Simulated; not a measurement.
Mulliken charges of C4H3BrS (`Brc1ccsc1`) from PBE/def2-TZVPP (PBE0-D4/def2-TZVP geometry).

```
atom   x (Å)   y (Å)   z (Å)  charge (e)
 Br1   0.106   0.300   2.732      -0.064
  C2  -0.028   0.216   0.863      -0.001
  C3   0.491  -0.861   0.104      -0.163
  C4   0.266  -0.686  -1.227      -0.085
  S5  -0.565   0.769  -1.542       0.051
  C6  -0.630   1.178   0.111      -0.093
  H7   1.001  -1.712   0.534       0.120
  H8   0.547  -1.339  -2.038       0.116
  H9  -1.099   2.089   0.446       0.119
```

Problem. By hand: the dipole of these point charges (1 e Å = 4.8032 D).

Solution. Σ q r = (-0.027, -0.003, -0.297) e Å, of length 0.298 e Å = 1.43 D.

Problem. How does the dipole of the full density compare? (Best estimate.)

Solution. Computed: (0.008, -0.060, -0.261) e Å, 1.29 D; the point charges give 1.11 times that, at 14° from its direction.

Point charges leave out the atoms' own dipoles, such as those of lone pairs, and Mulliken's split depends on the basis, so the close match here is no proof of good charges.

Wall-clock times of runs on this molecule (9 atoms): PBE0-D4/def2-TZVPP single point, 4.8 s; PBE0-D4/def2-TZVP relaxation, 46 s; PBE0-D4/def2-TZVP vibrational analysis, 3.9 min. They ran on 4 threads of Arm Neoverse V1. The hosts were shared, so the times are rough. The program was a development build.
